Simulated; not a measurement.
The iron ion Fe4+, configuration [Ar] 3d4 (the NIST ground configuration). Calculated with a radial shooting solver on a logarithmic mesh with Libxc functionals: scalar-relativistic Kohn-Sham, SCAN, spin-polarised, spherical densities, finite nucleus; open shells are filled with parallel spins first; meta-GGA in the generalised Kohn-Sham scheme; Fermi nuclear charge, rms radius 3.7377 fm.

Radial electron density D(r) = 4 pi r^2 rho(r):

```
   r/bohr * D(r) (the largest magnitude, 34.9, reaches the edge; | marks zero)
 0.007978 |          *
  0.01039 |               *
  0.01342 |                     *
  0.01733 |                             *
  0.02239 |                                     *
  0.02916 |                                             *
  0.03766 |                                                *
  0.04865 |                                               *
  0.06284 |                                          *
  0.08183 |                                      *
   0.1057 |                                       *
   0.1365 |                                               *
   0.1764 |                                                      *
   0.2297 |                                                  *
   0.2967 |                                  *
   0.3832 |                     *
    0.495 |                    *
   0.6446 |                        *
   0.8327 |                      *
    1.076 |            *
    1.389 |    *
    1.809 |*
    2.337 *
    3.019 *
      3.9 *
```

D(r) has 3 maxima, at r = 0.0408, 0.187, 0.682 bohr, and minima at 0.0886, 0.443 bohr, inside which lie 2.11, 10.64 electrons.

Run time: the calculation behind this took 0.15 s on one thread (processor not recorded).
